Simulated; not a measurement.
```yaml
crystal:
  periodic: [false, false, false]
  atoms:
    - {symbol: As, position_ang: [-1.642137, 0.949490, -1.592877]}
    - {symbol: Al, position_ang: [-0.201564, -0.651082, 1.958044]}
    - {symbol: Al, position_ang: [-1.276719, -1.130874, -0.361729]}
    - {symbol: Al, position_ang: [0.844973, 0.313715, -1.422924]}
    - {symbol: Al, position_ang: [-0.671272, 1.502827, 0.577614]}
    - {symbol: Al, position_ang: [1.791243, 0.892312, 0.919005]}
    - {symbol: Al, position_ang: [1.155476, -1.876388, -0.077133]}
basis:
  gaussian: {orbitals: def2-TZVPD, initial_orbitals: start.molden}
magnetization: {spin_polarized: true, initial_magnetization: 1}
hamiltonian: {xc: {name: CAM-B3LYP}, dispersion: d4}
scf: {omitted_lower_state_checks: [starts]}
output: {orbitals: {seedname: orbitals}}
```

The file start.molden holds the orbitals of an earlier run on this structure, at another level or in another basis.

```sh
$ dft run in.yaml --threads 4 --pin off --events-out ev --progress --plain --max-ram 4787MiB
```

(1) Does this run fit into the memory that it is given?

Answers

(1) No. It has 312 basis functions, and the program plans for 6 GiB where 5 GiB are given.

Run time: the CAM-B3LYP-D4/def2-TZVPD single point behind this (7 atoms in its input) lasted 4.9 s of wall time on 4 threads of Arm Neoverse V2. The host was shared, and the program was a development build.
